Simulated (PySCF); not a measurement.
HBCl, charge +1, singlet, at a GFN2-xTB geometry (a state made from the parent by changing its charge); PySCF with B3LYP/6-31G*.

The PySCF input:
```python
from pyscf import gto, scf, dft, solvent

mol = gto.Mole()
mol.atom = '''
    B    -0.00000000   -0.00000000   -1.06806587
    Cl    0.00000000    0.00000000    0.44524708
    H    -0.00000000   -0.00000000   -2.22887096
'''
mol.basis = '6-31g*'
mol.charge = 1
mol.verbose = 4
mol.build()

mf = dft.RKS(mol)
mf.xc = 'b3lyp'
mf.kernel()
mf.analyze()
```

Predict the main parts of the log of this PySCF run.


```
PySCF version 2.14.0

[INPUT] verbose = 4
[INPUT] num. atoms = 3
[INPUT] num. electrons = 22
[INPUT] charge = 1
[INPUT] spin (= nelec alpha-beta = 2S) = 0
[INPUT] symmetry False subgroup None
[INPUT] Mole.unit = angstrom
[INPUT] Symbol           X                Y                Z      unit          X                Y                Z       unit  Magmom
[INPUT]  1 B      0.000000000000   0.000000000000  -1.068065870000 AA    0.000000000000   0.000000000000  -2.018351977295 Bohr   0.0
[INPUT]  2 Cl     0.000000000000   0.000000000000   0.445247080000 AA    0.000000000000   0.000000000000   0.841395038962 Bohr   0.0
[INPUT]  3 H      0.000000000000   0.000000000000  -2.228870960000 AA    0.000000000000   0.000000000000  -4.211955681396 Bohr   0.0

nuclear repulsion = 35.3663676895106
number of shells = 16
number of NR pGTOs = 82
number of NR cGTOs = 34
basis = 6-31g*
ecp = {}

******** <class 'pyscf.dft.rks.RKS'> ********
method = RKS
initial guess = minao
damping factor = 0
level_shift factor = 0
DIIS = <class 'pyscf.scf.diis.CDIIS'>
diis_start_cycle = 1
diis_space = 8
diis_damp = 0
SCF conv_tol = 1e-09
SCF conv_tol_grad = None
SCF max_cycles = 50
direct_scf = True
direct_scf_tol = 1e-13
XC library pyscf.dft.libxc version 7.1.2
    S. Lehtola, C. Steigemann, M. J. T. Oliveira, and M. A. L. Marques,  SoftwareX 7, 1–5 (2018)
XC functionals = b3lyp
    P. J. Stephens, F. J. Devlin, C. F. Chabalowski, and M. J. Frisch,  J. Phys. Chem. 98, 11623 (1994)
radial grids:
    Treutler-Ahlrichs [JCP 102, 346 (1995); DOI:10.1063/1.469408] (M4) radial grids

becke partition: Becke, JCP 88, 2547 (1988); DOI:10.1063/1.454033
pruning grids: <function nwchem_prune>
grids dens level: 3
symmetrized grids: False
atomic radii adjust function: <function treutler_atomic_radii_adjust>
small_rho_cutoff = 0
Set gradient conv threshold to 3.16228e-05
Initial guess from minao.
tot grids = 42736
init E= -485.897754834284
  HOMO = -0.426104768073296  LUMO = -0.0883540393807541  gap/eV = 9.19067
cycle= 1 E= -485.289366075991  delta_E= 0.608  |g|= 0.187  |ddm|= 1.81
  HOMO = -0.702413464642544  LUMO = -0.376881856205753  gap/eV = 8.85817
cycle= 2 E= -485.285724658375  delta_E= 0.00364  |g|= 0.232  |ddm|= 0.523
  HOMO = -0.70267851639407  LUMO = -0.347095706311276  gap/eV = 9.67590
cycle= 3 E= -485.302234188895  delta_E= -0.0165  |g|= 0.0501  |ddm|= 0.281
  HOMO = -0.689635816319258  LUMO = -0.340318805691965  gap/eV = 9.50540
cycle= 4 E= -485.302993470253  delta_E= -0.000759  |g|= 0.00498  |ddm|= 0.0745
  HOMO = -0.691013274568756  LUMO = -0.340579235925198  gap/eV = 9.53580
cycle= 5 E= -485.303000244438  delta_E= -6.77e-06  |g|= 0.00109  |ddm|= 0.00696
  HOMO = -0.690801846630697  LUMO = -0.340516024888073  gap/eV = 9.53176
cycle= 6 E= -485.303000560907  delta_E= -3.16e-07  |g|= 6.01e-05  |ddm|= 0.00117
  HOMO = -0.690810977292622  LUMO = -0.340530300407155  gap/eV = 9.53162
cycle= 7 E= -485.303000562157  delta_E= -1.25e-09  |g|= 6.78e-06  |ddm|= 8.98e-05
  HOMO = -0.690812391021188  LUMO = -0.340530476546066  gap/eV = 9.53166
cycle= 8 E= -485.303000562175  delta_E= -1.84e-11  |g|= 9.11e-07  |ddm|= 9.59e-06
  HOMO = -0.690812181786332  LUMO = -0.340530609133292  gap/eV = 9.53165
Extra cycle  E= -485.303000562175  delta_E= 5.68e-13  |g|= 1.42e-06  |ddm|= 2.55e-06
converged SCF energy = -485.303000562175
**** SCF Summaries ****
Total Energy =                        -485.303000562174759
Nuclear Repulsion Energy =              35.366367689510568
One-electron Energy =                 -731.280730222789430
Two-electron Energy =                  210.611361971104088
Two-electron Coulomb Energy =          243.037980798212061
DFT Exchange-Correlation Energy =      -32.426618827107987
HOMO-LUMO gap [eV] =                     9.531647089154541
**** MO energy ****
MO #1   energy= -101.882323429056  occ= 2
MO #2   energy= -9.81704202450824  occ= 2
MO #3   energy= -7.57626899348159  occ= 2
MO #4   energy= -7.57179207600358  occ= 2
MO #5   energy= -7.57179207600357  occ= 2
MO #6   energy= -7.16085922824857  occ= 2
MO #7   energy= -1.21503087472612  occ= 2
MO #8   energy= -0.815476824121438 occ= 2
MO #9   energy= -0.739505065527798 occ= 2
MO #10  energy= -0.690812181786335 occ= 2
MO #11  energy= -0.690812181786332 occ= 2
MO #12  energy= -0.340530609133292 occ= 0
MO #13  energy= -0.340530609133291 occ= 0
MO #14  energy= -0.183785202245999 occ= 0
MO #15  energy= -0.0370555579074177 occ= 0
MO #16  energy= 0.063725628905724  occ= 0
MO #17  energy= 0.114983794455069  occ= 0
MO #18  energy= 0.114983794455079  occ= 0
MO #19  energy= 0.136682173182221  occ= 0
 ** Mulliken pop on meta-lowdin orthogonal AOs  **
 ** Mulliken pop  **
pop of  0 B 1s            1.99973
pop of  0 B 2s            0.91918
pop of  0 B 3s            0.01876
pop of  0 B 2px           0.33898
pop of  0 B 2py           0.33898
pop of  0 B 2pz           0.99615
pop of  0 B 3px           0.00823
pop of  0 B 3py           0.00823
pop of  0 B 3pz           0.03502
pop of  0 B 3dxy          0.00000
pop of  0 B 3dyz          0.00425
pop of  0 B 3dz^2         0.00606
pop of  0 B 3dxz          0.00425
pop of  0 B 3dx2-y2       0.00000
pop of  1 Cl 1s           2.00000
pop of  1 Cl 2s           1.99983
pop of  1 Cl 3s           1.70587
pop of  1 Cl 4s           0.00935
pop of  1 Cl 2px          1.99995
pop of  1 Cl 2py          1.99995
pop of  1 Cl 2pz          1.99992
pop of  1 Cl 3px          1.63326
pop of  1 Cl 3py          1.63326
pop of  1 Cl 3pz          1.43181
pop of  1 Cl 4px          0.00992
pop of  1 Cl 4py          0.00992
pop of  1 Cl 4pz          0.02098
pop of  1 Cl 3dxy         0.00000
pop of  1 Cl 3dyz         0.00542
pop of  1 Cl 3dz^2        0.01399
pop of  1 Cl 3dxz         0.00542
pop of  1 Cl 3dx2-y2      0.00000
pop of  2 H 1s            0.82596
pop of  2 H 2s            0.01739
 ** Mulliken atomic charges  **
charge of    0B =      0.32218
charge of    1Cl =      0.52116
charge of    2H =      0.15665

WARN: System has nonzero charge 1; the dipole moment is origin-dependent.
Location of origin: [0. 0. 0.]

Dipole moment(X, Y, Z, Debye): -0.00000, -0.00000, -2.67217
```
